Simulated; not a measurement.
The numbers below are computed, except where a source is named.
Species: Lr XIX. Configuration: [Hg] 5f5.

Code: a radial shooting solver on a logarithmic mesh with Libxc functionals. Model: Dirac Kohn-Sham, relativistic LDA (MacDonald-Vosko exchange, VWN5 correlation), spin-unpolarised, spherical densities, finite nucleus; open shells fill j = l - 1/2 first; Fermi nuclear charge, rms radius 5.95 fm (estimated from 0.836 A^(1/3) + 0.57 fm).

Energy parts (hartree):
part                       energy
total                 -37498.8305
kinetic                49099.9922
electron-nucleus      -98651.8538
Hartree                12507.0991
exchange-correlation    -454.0680

Orbitals (lengths in bohr, moments of r in powers of bohr):
| orbital | occ. | eigenvalue (hartree) | <1/r> | <r^2> | <r^4> |
|---|---|---|---|---|---|
| 1s1/2 | 2 | -5598.574 | 151.5 | 0.0001892 | 1.069e-07 |
| 2s1/2 | 2 | -1106.061 | 39.44 | 0.002729 | 0.00001359 |
| 2p1/2 | 2 | -1073.269 | 39.53 | 0.001822 | 7.436e-06 |
| 2p3/2 | 4 | -826.7798 | 25.92 | 0.002972 | 0.00001742 |
| 3s1/2 | 2 | -299.8285 | 14.13 | 0.01775 | 0.0004818 |
| 3p1/2 | 2 | -284.3985 | 14.08 | 0.01571 | 0.0003976 |
| 3p3/2 | 4 | -225.8471 | 10.44 | 0.02168 | 0.0007358 |
| 3d3/2 | 4 | -201.7340 | 10.36 | 0.01600 | 0.0004504 |
| 3d5/2 | 6 | -190.6754 | 9.717 | 0.01756 | 0.0005322 |
| 4s1/2 | 2 | -91.55639 | 6.075 | 0.08032 | 0.009226 |
| 4p1/2 | 2 | -84.26982 | 5.975 | 0.07876 | 0.009077 |
| 4p3/2 | 4 | -68.08809 | 4.727 | 0.1037 | 0.01557 |
| 4d3/2 | 4 | -56.63747 | 4.564 | 0.09992 | 0.01521 |
| 4d5/2 | 6 | -53.79274 | 4.337 | 0.1073 | 0.01748 |
| 4f5/2 | 6 | -38.64907 | 4.115 | 0.09490 | 0.01540 |
| 4f7/2 | 8 | -37.83769 | 4.030 | 0.09823 | 0.01643 |
| 5s1/2 | 2 | -31.98320 | 2.814 | 0.3157 | 0.1378 |
| 5p1/2 | 2 | -28.86373 | 2.711 | 0.3313 | 0.1538 |
| 5p3/2 | 4 | -24.35528 | 2.243 | 0.4276 | 0.2547 |
| 5d3/2 | 4 | -19.70355 | 2.062 | 0.4846 | 0.3364 |
| 5d5/2 | 6 | -18.99218 | 1.977 | 0.5167 | 0.3814 |
| 5f5/2 | 5 | -13.45381 | 1.683 | 0.6664 | 0.6685 |
| 5f7/2 | 0 | -13.29648 | 1.655 | 0.6844 | 0.7035 |
| 6s1/2 | 2 | -14.53669 | 1.405 | 1.111 | 1.650 |

The highest occupied level is 5f5/2 at -366.10 eV. Summed over all electrons, <r^2> = 17.07 bohr^2, which gives a Langevin (diamagnetic) susceptibility term of -13.5 x 10^-6 cm^3/mol. The electron density at the nucleus is 1.542e+07 e/bohr^3.

The run behind this took 0.16 s on one thread (processor not recorded).
